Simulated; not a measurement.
Cost and result up the ladder for CrCl octafluoroporphyrin (C₂₀H₄ClCrF₈N₄) (38 atoms). Total charge 0; quartet. Geometry: PBE-D4/def2-SVP.

```tsv
atom	x (Å)	y (Å)	z (Å)
F1	-1.724	3.734	-3.622
C2	-0.870	3.115	-2.813
C3	0.440	3.424	-2.540
F4	1.180	4.420	-3.018
C5	0.919	2.435	-1.602
C6	2.209	2.420	-1.078
C7	2.676	1.465	-0.177
N8	1.955	0.404	0.334
C9	2.799	-0.267	1.197
C10	2.481	-1.395	1.949
C11	1.235	-2.020	1.932
N12	0.138	-1.633	1.188
C13	-0.876	-2.518	1.493
C14	-2.172	-2.494	0.981
C15	-2.633	-1.550	0.066
N16	-1.903	-0.507	-0.469
C17	-2.756	0.182	-1.308
C18	-2.443	1.321	-2.046
C19	-1.193	1.936	-2.042
N20	-0.086	1.530	-1.323
C21	-4.053	-0.456	-1.319
F22	-5.085	-0.038	-2.045
C23	-3.976	-1.530	-0.466
F24	-4.915	-2.418	-0.155
C25	-0.400	-3.502	2.439
F26	-1.139	-4.501	2.913
C27	0.910	-3.193	2.711
F28	1.766	-3.815	3.516
C29	4.094	0.376	1.214
F30	5.127	-0.046	1.936
C31	4.017	1.450	0.362
F32	4.958	2.336	0.047
H33	2.903	3.211	-1.395
H34	3.261	-1.820	2.596
H35	-2.874	-3.268	1.320
H36	-3.231	1.761	-2.672
Cr37	-0.045	0.089	0.116
Cl38	-0.692	1.364	1.778
```

The program on 2 threads of AMD EPYC 7R13 on a shared host and a share (18 GiB) of an NVIDIA H100 80GB HBM3. Times are rough, and most runs start from the orbitals of an earlier one. ωB97M-V/def2-SVP serves as the yardstick here, not as an exact answer. Differences are given only for rows in sets of like size (and for xTB, whose basis is part of the method), since another set adds its own error. Binding counts from free atoms at the same level (F doublet, C triplet, N quartet, H doublet, Cr septet, Cl doublet; other spins of the atoms weren't run), without zero-point energy or a counterpoise term.

The 6-31G sets use Cartesian d functions. B3LYP takes the VWN-RPA correlation. Single mean-field runs in def2-SVP, def2-mTZVP are fitted with def2-universal-jkfit.

Run but left out: HF/STO-3G, HF/6-31G, MP2/def2-SVP (⟨S²⟩ 5.73 to 6.70, where a pure state has 3.75).

| level | functions | wall time |
| --- | --- | --- |
| BLYP-D4/def2-SVP | 517 | 6 s |
| PBE-D4/def2-SVP | 517 | 6.5 s |
| revPBE-D4/def2-SVP | 517 | 8 s |
| B3LYP-D4/6-31G | 338 | 9 s |
| r2SCAN-D4/def2-mTZVP | 675 | 10 s |
| PBE0-D4/def2-SVP (with forces) | 517 | 12 s |
| r2SCAN-D4/def2-SVP (with forces) | 517 | 12 s |
| ωB97M-V/def2-SVP | 517 | 20 s |

**Question.** Estimate what each level gives for the binding energy per atom (eV).

**Answer.** 
```json
{"level": "BLYP-D4/def2-SVP", "binding energy per atom (eV)": "5.64", "difference from ωB97M-V/def2-SVP (eV)": "0.11"}
{"level": "PBE-D4/def2-SVP", "binding energy per atom (eV)": "5.89", "difference from ωB97M-V/def2-SVP (eV)": "0.36"}
{"level": "revPBE-D4/def2-SVP", "binding energy per atom (eV)": "5.69", "difference from ωB97M-V/def2-SVP (eV)": "0.16"}
{"level": "B3LYP-D4/6-31G", "binding energy per atom (eV)": "5.22", "difference from ωB97M-V/def2-SVP (eV)": "–"}
{"level": "r2SCAN-D4/def2-mTZVP", "binding energy per atom (eV)": "5.41", "difference from ωB97M-V/def2-SVP (eV)": "–"}
{"level": "PBE0-D4/def2-SVP (with forces)", "binding energy per atom (eV)": "5.63", "difference from ωB97M-V/def2-SVP (eV)": "0.10"}
{"level": "r2SCAN-D4/def2-SVP (with forces)", "binding energy per atom (eV)": "5.57", "difference from ωB97M-V/def2-SVP (eV)": "0.04"}
{"level": "ωB97M-V/def2-SVP", "binding energy per atom (eV)": "5.53", "difference from ωB97M-V/def2-SVP (eV)": "0.00"}
```
